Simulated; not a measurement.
**Reading a saddle point**

A first-order saddle point of CH₈FNSi, closed shell, PBE0-D4/def2-TZVP, with one imaginary mode of 954i cm⁻¹:

Si1  (-0.702, 0.012, 0.252)
F2  (0.166, -1.728, -0.180)
H3  (-1.908, -0.563, -0.382)
H4  (-1.007, 1.477, 0.347)
N5  (-0.220, -0.272, 1.849)
H6  (0.543, -0.767, -0.800)
C7  (0.687, 0.473, -1.259)
H8  (0.110, -1.162, 2.178)
H9  (-0.287, 0.439, 2.554)
H10  (1.290, 1.204, -0.724)
H11  (1.367, -0.076, -1.928)
H12  (-0.039, 0.964, -1.907)
(Å)

Program: an electronic-structure code. Basis: def2-TZVPP and def2-QZVPP. Cores are frozen in the correlated methods. Extrapolation: Hartree–Fock as exp(−7.88 √X), correlation as X^−2.97.

Problem. Which contacts change along the imaginary mode, and what lies on either side? (Judge from chemistry; the calculation decides.)

Solution. By the calculation: The step is SiNH₄F ([NH2][SiH2][F]) + CH₄ → CH₇NSi ([CH3][SiH2][NH2]) + HF, with the molecules in contact on both sides. Shortening one way: Si1–C7, F2–H6; lengthening the same way: Si1–F2, H6–C7.
```tsv
pair	one side (Å)	saddle (Å)	other side (Å)
Si1–C7	3.89	2.10	1.86
F2–H6	2.82	1.20	0.96
Si1–F2	1.61	1.99	3.48
H6–C7	1.09	1.33	3.10
```

Problem. Which side is lower, and how far does the saddle lie above each? (Judge from chemistry; the value comes from the calculation.)

Solution. Computed: The side with Si1–F2, H6–C7 short is lower by 1.244 eV; the saddle lies 3.042 eV above it and 1.798 eV above the other (CCSD(T) at an estimated basis limit (MP2 extrapolated from triple and quadruple zeta, plus CCSD(T) − MP2 in triple zeta); electronic energies).

The T1 diagnostic stays at or below 0.012.

Labels in which every atom is bracketed show which atoms are joined, not bond orders.

For scale, one of the runs: CCSD(T)/def2-TZVPP, 247 basis functions, launched by `dft run in.yaml --threads 4 --pin off --events-out ev --progress --plain --max-ram 9574MiB`. Hardware: 4 CPU threads of an Arm Neoverse V1, shared host. Wall time 2.6 min; peak host memory 5.2 GiB.
